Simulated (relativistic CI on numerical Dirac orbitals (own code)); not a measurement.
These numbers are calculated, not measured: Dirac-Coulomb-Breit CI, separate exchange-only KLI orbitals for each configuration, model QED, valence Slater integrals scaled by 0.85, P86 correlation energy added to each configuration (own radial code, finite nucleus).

Configurations in the expansion (outside the closed core [Rn]): 5f14 7s2, 5f14 7s 6d, 5f14 6d2, 5f14 7s 7p, 5f14 7p2, 5f14 7s 7d, 5f14 6d 7p, 5f14 7s 8s, 5f14 6d 7d, 5f14 7s 8p, 5f14 7d2, 5f14 6d 6f, 5f14 7s 9s, 5f14 6f2, 5f14 7s 6f, 5f14 7s 8d, 5f14 6d 8s, 5f14 7s 9p, 5f14 7s 7f, 5f14 7s 5g, 5f14 7s 10s, 5f14 7p 7d, 5f14 7s 9d, 5f13 7s2 6d, 5f14 6f 7p, 5f14 7p 8s, 5f13 7s2 7p. Double excitations out of closed p, d and f shells are left out; levels of such configurations are missing from the list, as are those of other unlisted configurations, and high levels can miss mixing partners. These lack a partner that the ground configuration has and come out too high: 5f13 7s2 6d, 5f13 7s2 7p.

Correlation outside the listed configurations is missing or only estimated: errors of thousands of cm⁻¹ between configurations and terms are usual at this charge. Rates and lifetimes follow the computed energies and can be off by large factors. The fine structure of a lone outer electron comes out too small, for d and f at times inverted, and misplaced configurations move strength between like terms.

Outline of the computed level scheme of Lr II. Lowest level of each configuration: 5f14 7s2 1S_0 at 0.0000 eV; 5f14 7s 6d 3D_1 at 2.4866 eV; 5f14 7s 7p 3P°_0 at 3.2791 eV; 5f14 6d2 3F_2 at 5.5762 eV; 5f14 6d 7p 3F°_2 at 6.2775 eV; 5f14 7s 8s 3S_1 at 8.0450 eV; 5f14 7s 7d 1D_2 at 9.2912 eV; 5f14 7s 8p 3P°_0 at 9.4098 eV; 5f14 7p2 3P_0 at 9.5537 eV.

Some strong electric-dipole decays among the lowest 43 levels: 5f14 7s 7p 1P°_1 → 5f14 7s2 1S_0 (7.9e+08 s⁻¹); 5f14 6d 7p 3P°_0 → 5f14 7s 6d 3D_1 (7.8e+08 s⁻¹); 5f14 7s 7d 3D_3 → 5f14 7s 7p 3P°_2 (5.4e+08 s⁻¹); 5f14 6d 7p 3F°_4 → 5f14 7s 6d 3D_3 (5.0e+08 s⁻¹); 5f14 7p2 3P_2 → 5f14 7s 7p 3P°_1 (4.9e+08 s⁻¹); 5f14 7p2 3P_1 → 5f14 7s 7p 3P°_0 (4.6e+08 s⁻¹); 5f14 7s 7d 3D_1 → 5f14 7s 7p 3P°_0 (4.4e+08 s⁻¹); 5f14 6d 7p 3P°_1 → 5f14 7s 6d 3D_1 (4.2e+08 s⁻¹).

Rates of lines that live on the mixing of spin multiplicities can be off by large factors.

LS names give the leading component of a level, which can be under half, so a name can repeat, a term be missing and a line seem to break the LS rules.

Timing: the calculation behind this needed 5.8 s on one thread of Intel Xeon Platinum 8375C (Ice Lake). The host was shared with other jobs, which can slow a run.
